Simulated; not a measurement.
C$_{2}$H$_{9}$NSi (`CCN[SiH3]`). Total charge 0; spin multiplicity 1.

```csv
atom,x (Å),y (Å),z (Å)
C1,-0.3741,1.8689,-0.4767
C2,-0.2136,0.3778,-0.6992
N3,-0.2075,-0.3585,0.5491
Si4,0.6321,-1.8366,0.7757
H5,0.4326,2.2533,0.1507
H6,-0.3684,2.4096,-1.4263
H7,-1.3227,2.0865,0.0232
H8,0.7391,0.1868,-1.2059
H9,-0.9987,0.0229,-1.3832
H10,-1.0204,-0.1833,1.1196
H11,0.5139,-2.2004,2.2117
H12,2.0569,-1.6368,0.3952
H13,0.1307,-2.9901,-0.0338
```

(1) List the harmonic frequencies (cm⁻¹, unscaled) at PBE0-D4/def2-TZVP. (Best estimate.)

(2) Is this a minimum?

(3) Give the ideal-gas thermochemistry at 298.15 K and 1 bar (rigid rotor, harmonic oscillator; point group C1, symmetry number 1).

(4) And at 400, 500, 600, 800 and 1000 K?

(5) Rotational constants (cm⁻¹)?

Answers

(1) The program gave: 59, 123, 186, 269, 366, 432, 676, 699, 788, 837, 914, 959, 968, 986, 1095, 1130, 1173, 1293, 1371, 1402, 1434, 1482, 1487, 1507, 2166, 2214, 2228, 2985, 3044, 3054, 3116, 3133, 3613.

(2) Yes, all 33 modes are real.

(3) Zero-point energy 282.3 kJ/mol; H(298) − E = 302.3 kJ/mol; entropy 332.2 J/(mol·K), of which translation 162.7, rotation 106.1, vibration 63.3; G(298) − E = 203.2 kJ/mol. Modes under 100 cm⁻¹ are hindered rotations or soft bends, so the harmonic entropy is rough.

(4) 
| T (K) | H − E (kJ/mol) | S (J/mol/K) | G − E (kJ/mol) |
| --- | --- | --- | --- |
| 400 | 314.1 | 366.0 | 167.7 |
| 500 | 328.2 | 397.4 | 129.5 |
| 600 | 344.4 | 426.9 | 88.3 |
| 800 | 382.0 | 480.8 | -2.6 |
| 1000 | 425.0 | 528.6 | -103.7 |

(5) 0.7168, 0.08156, 0.07926.

Wall-clock times of runs on this molecule (13 atoms): PBE0-D4/def2-TZVP relaxation, 1.7 min; PBE0-D4/def2-TZVP vibrational analysis, 5 min. They ran on 4 threads of AMD EPYC. The hosts were shared with other jobs. The program was a development build.
